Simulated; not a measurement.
Reactions of `O[SiH2][CH2][GaH2]`.

Computed with an electronic-structure code on PBE0-D4/def2-TZVP structures; ΔE is electronic, products minus reactants. CCSD(T)/CBS adds triple-zeta CCSD(T) − MP2 to the extrapolated MP2 energy (def2 sets, frozen cores). This one scheme is used for every species. Functionals use def2-TZVPP. For Ga, Ge outer-core shells are correlated without core-valence functions, which leaves a few kJ/mol of doubt a bond. Scalar relativity is left out up to krypton. One conformer a species, not always the lowest. Close contacts that the SMILES don't draw, and that count in the energies: Ga···O 2.24 Å in `O[SiH2][CH2][GaH2]`.

```csv
reaction,CCSD(T)/CBS(def2) (kJ/mol)
`O[SiH2][CH2][GaH2]` + `N[SiH2]N` → `N[SiH2]N[SiH2]O` + `[CH3][GaH2]`,-35
`O[SiH2][CH2][GaH2]` + `[OH][GeH2][OH]` → `O[SiH2][O][GeH2][OH]` + `[CH3][GaH2]`,-88
`O[SiH2][CH2][GaH2]` → `O[CH2][GaH2]` + `[SiH2]`,487
`O[SiH2][CH2][GaH2]` + SiH₄ → `[SiH3][GaH2]` + `C[SiH2]O`,16
`O[SiH2][CH2][GaH2]` + `FC[SiH3]` → `F[CH]([SiH3])[GaH2]` + `C[SiH2]O`,42
`O[SiH2][CH2][GaH2]` + NH₃ → `NC[SiH2]O` + `[GaH3]`,128
`O[SiH2][CH2][GaH2]` + SiH₄ → `[SiH3][SiH2][CH2][GaH2]` + H₂O,114
`O[SiH2][CH2][GaH2]` + `O[SiH](Cl)Cl` → `O[SiH2]O[SiH](Cl)Cl` + `[CH3][GaH2]`,?
`O[SiH2][CH2][GaH2]` → `[CH3][GaH2]` + `O[SiH]`,?
`O[SiH2][CH2][GaH2]` + PH₃ → `[PH2][GaH2]` + `C[SiH2]O`,?
```

Question: Fill in the missing values. (Best estimate.)

Answer: The calculation gave: `O[SiH2][CH2][GaH2]` + `O[SiH](Cl)Cl` → `O[SiH2]O[SiH](Cl)Cl` + `[CH3][GaH2]`: -88.2 kJ/mol; `O[SiH2][CH2][GaH2]` → `[CH3][GaH2]` + `O[SiH]`: +226.7 kJ/mol; `O[SiH2][CH2][GaH2]` + PH₃ → `[PH2][GaH2]` + `C[SiH2]O`: -19.9 kJ/mol.

Largest T1 diagnostic: 0.016, for `O[SiH]`.

Wall-clock times of runs on species here (3 to 13 atoms): PBE0-D4/def2-TZVPP single point (23 runs), 0.2 to 8.5 s each on 2 to 4 threads, plus one NVIDIA H100 GPU for one of the runs; PBE0-D4/def2-TZVP vibrational analysis (18 runs), 0.8 s to 4.1 min each on 2 to 4 threads, plus one NVIDIA H100 GPU for one of the runs. They ran on various AMD EPYC, Arm Neoverse and Intel Xeon processors (where recorded). Some hosts and some GPUs were shared, and the program was a development build.
